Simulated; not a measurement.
Ionisation ladder of rhodium, from Rh XXXIII to Rh XLI (ions without a valid solution omitted). Each ion is in the ground configuration listed by NIST, and IE = E(next ion) - E(this ion). All-electron calculation, scalar-relativistic Kohn-Sham, SCAN, spin-polarised, spherical densities, finite nucleus; open shells are filled with parallel spins first (spin-orbit coupling, left out, can overturn this in heavy ions); meta-GGA in the generalised Kohn-Sham scheme; Fermi nuclear charge, rms radius 4.4945 fm. Program: a radial shooting solver on a logarithmic mesh with Libxc functionals.

species     configuration  E (hartree)  IE, Delta-SCF (eV)  -e(HOMO) (eV)     HOMO  IE, NIST (eV)       kind  error (eV)
Rh XXXIII    [Ne] 3s2 3p1  -3983.81029              1897.5         1866.7    3p up           1903  semi-emp.        -5.5
Rh XXXVI             [Ne]  -3760.11326              5074.3         4986.0       2p           5018  semi-emp.       +56.3
Rh XXXVII    [He] 2s2 2p5  -3573.63650              5251.8         5164.8  2p down           5203  semi-emp.       +48.8
Rh XXXVIII   [He] 2s2 2p4  -3380.63631              5424.5         5340.4  2p down           5406  semi-emp.       +18.5
Rh XLI       [He] 2s2 2p1  -2756.50962              6053.8         5965.2    2p up           6161  semi-emp.      -107.2

Reference values: NIST Atomic Spectra Database (exp. = measured, semi-emp. = semi-empirical, theory = theoretical value adopted there). The ionisation energy per charge of the ion left behind rises most, in proportion, at Rh XXXVI ([Ne]), from 57.499 to 140.95 eV. Against the entries that are not theoretical the mean signed error is +0.1 % and the largest -1.7 %. Open shells are spherical and high-spin; term and fine-structure splittings are not resolved.

Time and hardware: 8 timed runs behind this took 0.06 to 0.15 s of wall time each (median 0.08 s), on one thread (processor not recorded).
